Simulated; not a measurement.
Input:

```yaml
crystal:
  periodic: [false, false, false]
  atoms:
    - { symbol: Ge, position_ang: [0.019134, 0.057556, -0.011151] }
    - { symbol: F, position_ang: [0.183942, 0.299479, 1.673035] }
    - { symbol: Cl, position_ang: [1.849738, 0.337862, -1.049073] }
    - { symbol: H, position_ang: [-1.085698, 0.998544, -0.49419] }
    - { symbol: O, position_ang: [-0.59797, -1.63811, -0.290653] }
    - { symbol: H, position_ang: [-1.566468, -1.711764, -0.327097] }
    - { symbol: O, position_ang: [1.47957, -2.084845, 1.426845] }
    - { symbol: Al, position_ang: [0.331875, -3.173115, 0.684674] }
    - { symbol: H, position_ang: [0.964219, -4.085864, -0.444115] }
    - { symbol: H, position_ang: [-0.952153, -3.659745, 1.510167] }
    - { symbol: H, position_ang: [1.25001, -1.475298, 2.160858] }
basis:
  gaussian: { orbitals: def2-SVP }
hamiltonian:
  xc: b3lyp
relax:
  f_tol: 0.03
  max_steps: 50
output:
  orbitals: {}
```

Run as:

```bash
$ dft run input.yaml --threads 4 --pin off --max-ram 5120MiB --backend cpu --events-out ev --progress --plain --runs-dir out
```

Hardware: 4 threads of Arm Neoverse V1 (shared host).

**Question.** Roughly how long does this run take, and how much memory?

**Answer.** 85 s, with a peak of 0.4 GiB, for 23 ionic steps.
